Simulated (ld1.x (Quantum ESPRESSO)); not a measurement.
Fe (Z = 26): what ld1.x (Quantum ESPRESSO) 7.5 does with a changed input

Command:

```bash
ld1.x < Fe.in > Fe.out
```

Input:

```
&input
   title='Fe', zed=26., rel=1, dft='PZ', iswitch=3,
   config='[Ar] 3d6 4s2 4p0',
   nld=3, rlderiv=1.75, eminld=-9.0, emaxld=5.0, deld=0.04
 /
 &inputp
   pseudotype=3, tm=.true., lloc=-1,
   nlcc=.false.,
   which_augfun='PSQ', rmatch_augfun=1.25,
   file_pseudopw='Fe.UPF', file_wfcaegen='ae.wfc', file_wfcncgen='nc.wfc', file_beta='beta', file_chi='chi', file_wfcusgen='us.wfc'
 /
6
3S  1  0   2.00   0.00  1.45  1.60  0.0
4S  2  0   2.00   0.00  1.45  1.60  0.0
3P  2  1   6.00   0.00  1.25  1.35  0.0
4P  3  1   0.00   0.00  1.25  1.35  0.0
3D  3  2   6.00   0.00  1.20  1.35  0.0
3D  3  2   0.00   3.60  1.20  1.35  0.0
 &test
   configts(1)='3s2 3p6 3d6 4s2 4p0'
 /
```

This is an input that runs to its end, with one change: rcloc left out although the local part is a smoothed all-electron potential. The unchanged file is no sound one. The ghost test of this file was not conclusive. Its overlap operator is not positive definite in a basis up to 400 Ry (lowest eigenvalue s -0.04, p -0.89), so the file is unfit for use: the generalised eigenproblem breaks down once the basis is large enough, and its test numbers describe a broken file.

How does the run end?

The program refuses the input: "ld1_readin: rcloc must be positive".

```
Program LD1 v.7.5

 %%%%%%%%%%%%%%%%%%%%%%%%%%%%%%%%%%%%%%%%%%%%%%%%%%%%%%%%%%%%%%%%%%%%%%%%%%%%%%
     Error in routine ld1_readin (1):
     rcloc must be positive
 %%%%%%%%%%%%%%%%%%%%%%%%%%%%%%%%%%%%%%%%%%%%%%%%%%%%%%%%%%%%%%%%%%%%%%%%%%%%%%

     stopping ...
```
